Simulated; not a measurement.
Relaxation of a periodic cell of 17 atoms, Si16F (host Si, host structure diamond, interstitial F), cell charge -1, to a largest force component of 0.03 eV/Å in at most 60 steps.

All numbers below come from DFT PBE, scalar-relativistic, plane waves, PAW. Settings: PAW set soft_1, cutoff 420 eV, k mesh 2x2x2, fermi-dirac smearing 0.02 eV, no spin polarisation.

```xyz
17
Lattice="0.0000 5.4300 5.4300 5.4300 0.0000 5.4300 5.4300 5.4300 0.0000" Properties=species:S:1:pos:R:3
Si 0.000 0.000 0.000
Si 1.357 1.357 1.357
Si 2.715 2.715 0.000
Si 4.072 4.072 1.357
Si 2.715 0.000 2.715
Si 4.072 1.357 4.072
Si 5.430 2.715 2.715
Si 6.787 4.072 4.072
Si 0.000 2.715 2.715
Si 1.357 4.072 4.072
Si 2.715 5.430 2.715
Si 4.072 6.787 4.072
Si 2.715 2.715 5.430
Si 4.072 4.072 6.787
Si 5.430 5.430 5.430
Si 6.787 6.787 6.787
F 5.480 5.398 2.710
```

Problem. Where does it end, and by what steps?

Solution. It converged. Limits of this set-up: charged cell in a uniform background, uncorrected. After 2 steps the energy has fallen by 0.025 eV; F17 moved furthest, 0.04 Å.

```json
{"step": "0", "energy less start (eV)": "0.0000", "largest force component (eV/Å)": "0.242", "accepted": "yes"}
{"step": "1", "energy less start (eV)": "-0.0236", "largest force component (eV/Å)": "0.067", "accepted": "yes"}
{"step": "2", "energy less start (eV)": "-0.0254", "largest force component (eV/Å)": "0.029", "accepted": "yes"}
```

```xyz
17
Lattice="0.0000 5.4300 5.4300 5.4300 0.0000 5.4300 5.4300 5.4300 0.0000" Properties=species:S:1:pos:R:3
Si 0.004 -0.004 -0.011
Si 1.362 1.358 1.355
Si 2.705 2.721 0.000
Si 4.070 4.065 1.352
Si 2.733 -0.001 2.713
Si 4.090 1.342 4.060
Si 5.432 2.700 2.712
Si 6.786 4.075 4.068
Si 0.002 2.722 2.717
Si 1.351 4.081 4.060
Si 2.711 5.429 2.717
Si 4.063 6.797 4.084
Si 2.720 2.712 5.430
Si 4.090 4.081 6.799
Si 5.430 5.431 5.441
Si 6.781 6.772 6.799
F 5.450 5.417 2.714
```

Run time: 8.2 s on 1 thread of AMD EPYC 9R45 96-Core Processor (Zen 5), on a shared host, peak memory 0.59 GiB.
